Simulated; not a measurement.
Species: Cm12+. Configuration: [Hg] 5f2 6p2.

All-electron calculation, Dirac Kohn-Sham, PBE, spin-unpolarised, spherical densities, finite nucleus; open shells fill j = l - 1/2 first; Fermi nuclear charge, rms radius 5.8153 fm. Program: a radial shooting solver on a logarithmic mesh with Libxc functionals.

Energy parts (eV):
| part | energy |
|---|---|
| total | -851783.62 |
| kinetic | 1067433.40 |
| electron-nucleus | -2203615.52 |
| Hartree | 298287.61 |
| exchange-correlation | -13889.11 |

Orbitals (lengths in bohr, moments of r in powers of bohr):
| orbital | occ. | eigenvalue (eV) | <r^4> | small-component weight |
|---|---|---|---|---|
| 1s1/2 | 2 | -128563.2 | 1.560e-07 | 1.41e-01 |
| 2s1/2 | 2 | -24574.65 | 0.00002069 | 3.34e-02 |
| 2p1/2 | 2 | -23768.85 | 0.00001164 | 3.37e-02 |
| 2p3/2 | 4 | -19030.04 | 0.00002369 | 2.79e-02 |
| 3s1/2 | 2 | -6442.291 | 0.0007342 | 1.16e-02 |
| 3p1/2 | 2 | -6068.048 | 0.0006162 | 1.15e-02 |
| 3p3/2 | 4 | -4963.910 | 0.001032 | 9.85e-03 |
| 3d3/2 | 4 | -4368.721 | 0.0006459 | 9.74e-03 |
| 3d5/2 | 6 | -4150.255 | 0.0007466 | 9.33e-03 |
| 4s1/2 | 2 | -1832.795 | 0.01454 | 4.27e-03 |
| 4p1/2 | 2 | -1660.538 | 0.01461 | 4.17e-03 |
| 4p3/2 | 4 | -1366.051 | 0.02318 | 3.52e-03 |
| 4d3/2 | 4 | -1091.590 | 0.02367 | 3.31e-03 |
| 4d5/2 | 6 | -1038.174 | 0.02680 | 3.16e-03 |
| 4f5/2 | 6 | -677.0976 | 0.02631 | 2.82e-03 |
| 4f7/2 | 8 | -662.6407 | 0.02791 | 2.76e-03 |
| 5s1/2 | 2 | -568.3752 | 0.2408 | 1.45e-03 |
| 5p1/2 | 2 | -498.5768 | 0.2793 | 1.36e-03 |
| 5p3/2 | 4 | -423.5089 | 0.4344 | 1.13e-03 |
| 5d3/2 | 4 | -319.3820 | 0.6376 | 9.50e-04 |
| 5d5/2 | 6 | -307.6406 | 0.7165 | 9.04e-04 |
| 5f5/2 | 2 | -189.5367 | 1.717 | 6.04e-04 |
| 5f7/2 | 0 | -187.3708 | 1.803 | 5.91e-04 |
| 6s1/2 | 2 | -227.8002 | 3.462 | 4.79e-04 |
| 6p1/2 | 2 | -202.3950 | 4.408 | 4.33e-04 |
| 6p3/2 | 0 | -182.4082 | 6.387 | 3.73e-04 |

The highest occupied level is 5f5/2 at -189.54 eV. The electron density at the nucleus is 8.673e+06 e/bohr^3.

Time and hardware: the calculation behind this took 0.17 s (wall time) on one thread (processor not recorded).
